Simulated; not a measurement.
Values are calculated unless marked as measured or tabulated.
All-electron atom: Ra III in [Hg] 6p5 5f1 (not the ground configuration).

Code: a radial shooting solver on a logarithmic mesh with Libxc functionals. Model: scalar-relativistic Kohn-Sham, PBE, spin-polarised, spherical densities, point nucleus; open shells are filled with parallel spins first (spin-orbit coupling, left out, can overturn this in heavy ions).

Energy parts (eV):
total: -679550.19
kinetic: 786296.22
electron-nucleus: -1708727.65
Hartree: 254744.69
exchange-correlation: -11863.44

Orbitals (lengths in bohr, moments of r in powers of bohr; r(90%) holds 90 % of the orbital's charge):
| orbital | occ. | eigenvalue (eV) | r(90%) | <r^2> | <r> |
|---|---|---|---|---|---|
| 1s up | 1 | -104257.3 | 0.0268 | 0.0002957 | 0.01455 |
| 1s down | 1 | -104257.3 | 0.0268 | 0.0002957 | 0.01455 |
| 2s up | 1 | -19170.35 | 0.0954 | 0.004446 | 0.06116 |
| 2s down | 1 | -19170.33 | 0.0954 | 0.004446 | 0.06116 |
| 2p up | 3 | -16146.18 | 0.0922 | 0.003896 | 0.05640 |
| 2p down | 3 | -16146.16 | 0.0922 | 0.003896 | 0.05640 |
| 3s up | 1 | -4764.776 | 0.232 | 0.02850 | 0.1578 |
| 3s down | 1 | -4764.725 | 0.232 | 0.02850 | 0.1578 |
| 3p up | 3 | -3915.629 | 0.241 | 0.03012 | 0.1611 |
| 3p down | 3 | -3915.574 | 0.241 | 0.03012 | 0.1611 |
| 3d up | 5 | -3130.433 | 0.226 | 0.02502 | 0.1463 |
| 3d down | 5 | -3130.388 | 0.226 | 0.02502 | 0.1463 |
| 4s up | 1 | -1178.586 | 0.492 | 0.1333 | 0.3438 |
| 4s down | 1 | -1178.532 | 0.492 | 0.1333 | 0.3438 |
| 4p up | 3 | -900.8873 | 0.533 | 0.1543 | 0.3687 |
| 4p down | 3 | -900.8364 | 0.533 | 0.1543 | 0.3687 |
| 4d up | 5 | -604.9820 | 0.569 | 0.1700 | 0.3842 |
| 4d down | 5 | -604.9270 | 0.569 | 0.1700 | 0.3842 |
| 4f up | 7 | -285.1615 | 0.605 | 0.1772 | 0.3877 |
| 4f down | 7 | -285.0914 | 0.605 | 0.1771 | 0.3876 |
| 5s up | 1 | -255.0646 | 1.03 | 0.5982 | 0.7316 |
| 5s down | 1 | -254.8652 | 1.03 | 0.5978 | 0.7314 |
| 5p up | 3 | -172.2646 | 1.18 | 0.7662 | 0.8260 |
| 5p down | 3 | -172.0101 | 1.18 | 0.7649 | 0.8254 |
| 5d up | 5 | -81.9664 | 1.46 | 1.134 | 0.9977 |
| 5d down | 5 | -81.5552 | 1.46 | 1.128 | 0.9949 |
| 5f up | 1 | -9.0638 | 3.96 | 6.800 | 2.299 |
| 5f down | 0 | -8.0953 | 4.05 | 7.039 | 2.331 |
| 6s up | 1 | -48.1873 | 2.38 | 3.120 | 1.671 |
| 6s down | 1 | -47.0583 | 2.38 | 3.106 | 1.667 |
| 6p up | 3 | -29.6565 | 2.96 | 4.745 | 2.057 |
| 6p down | 2 | -28.4334 | 2.98 | 4.780 | 2.062 |

The highest occupied level is 5f up at -9.064 eV. The density falls to 0.001 e/bohr^3 at r = 4.05 bohr. Summed over all electrons, <r^2> = 59.81 bohr^2, which gives a Langevin (diamagnetic) susceptibility term of -47.4 x 10^-6 cm^3/mol. Spin moment in Bohr magnetons: 2.

Time and hardware: the run behind this took 0.39 s of wall time on one thread (processor not recorded).
